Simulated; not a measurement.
The numbers below are computed, except where a source is named.
Question: The table gives one normalised radial function P(r) = r R(r) of Bh3.75+ in [Rn] 5f14 6d(up 2, down 1.25) (r in bohr). Code: a radial shooting solver on a logarithmic mesh with Libxc functionals. Model: scalar-relativistic Kohn-Sham, PBE, spin-polarised, spherical densities, point nucleus.

r,P
0.00182,0.1583
0.002102,0.1652
0.002447,0.1712
0.002849,0.1754
0.003317,0.1770
0.003831,0.1756
0.004459,0.1700
0.005191,0.1594
0.006044,0.1429
0.00698,0.1209
0.008126,0.0903
0.009459,0.0520
0.01101,0.0062
0.01272,-0.0429
0.01481,-0.0984
0.01724,-0.1537
0.02007,-0.2031
0.02317,-0.2377
0.02698,-0.2533
0.03141,-0.2393
0.03656,-0.1894
0.04222,-0.1074
0.04916,0.0100
0.05723,0.1431
0.06662,0.2653
0.07694,0.3400
0.08957,0.3430
0.1043,0.2476
0.1214,0.0597
0.1402,-0.1650
0.1632,-0.3790
0.19,-0.4818
0.2212,-0.4069
0.2554,-0.1663
0.2974,0.1951
0.3462,0.5290
0.403,0.6825
0.4655,0.5745
0.5419,0.2037
0.6308,-0.3131
0.7344,-0.8025
0.8481,-1.1075
0.9873,-1.1998
1.149,-1.0805
1.338,-0.8337
1.545,-0.5704
1.799,-0.3314
2.094,-0.1650
2.438,-0.0694
2.816,-0.0257
3.278,-0.0073
3.816,-0.0016
4.443,-0.0003
5.131,0.0000
5.973,0.0000

Which n and l does it have? It may be an empty orbital.

Answer: n = 6, l = 0: the number of nodes gives n - l - 1 = 5, the rise at small r (about r^(l+1), flatter next to the nucleus through relativity) gives l, and the extent must fit the shell. The curve is that of 6s down; the table hardly tells the two spins apart. 6s down: eigenvalue -136.69 eV, 5 radial nodes at r = 0.0112, 0.0486, 0.126, 0.275, 0.577 bohr, <r> = 1.05 bohr, 90 % of the charge inside 1.48 bohr.

Timing: the calculation behind this took 0.34 s of wall time on one thread (processor not recorded).
